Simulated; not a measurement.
A made-up structure of CH₃BSSi, singlet:

| atom | x (Å) | y (Å) | z (Å) |
| --- | --- | --- | --- |
| B1 | -1.8640 | 0.2255 | -1.0113 |
| C2 | -0.8226 | 0.1400 | -0.1630 |
| Si3 | 0.4460 | 0.0454 | 0.9211 |
| S4 | 2.4390 | -0.4201 | 0.4671 |
| H5 | -2.7735 | 0.3005 | -1.7507 |
| H6 | 0.4000 | 0.2690 | 2.3817 |
| H7 | 0.3063 | -0.8427 | -0.1780 |

It is relaxed with PBE-D4/def2-SVP and then PBE0-D4/def2-TZVP. Atoms count as bonded within 1.22 times the sum of their covalent radii (H–H: 0.88 Å). The end point is not checked to be a true minimum.

Q: Does its bonding change? (Judge from chemistry; the calculation decides.)

A: Computed: Yes. Formed: C2–H7; broken: Si3–H7.

Where it ends: The first stage lowers the energy by 3.00 eV in 17 steps. It ends as CH₃BSSi ([BH][CH][SiH][S]):
```
7
angstrom
B -1.5967 0.1276 -0.5948
C -0.3080 -0.3219 -0.7492
Si 0.5278 -0.0261 0.8366
S 2.3730 -0.4306 1.3023
H -2.6650 0.5438 -0.3416
H -0.4475 0.5992 1.7720
H 0.2475 -0.7745 -1.5586
```

Labels in which every atom is bracketed show which atoms are joined, not bond orders.

For scale, one of the runs: PBE0-D4/def2-TZVP relaxation, 154 basis functions, launched by `dft run in.yaml --threads 2 --pin off --events-out ev --progress --plain --max-ram 4352MiB`. Hardware: 2 CPU threads of an Arm Neoverse V1, shared host. Wall time about 32 s.
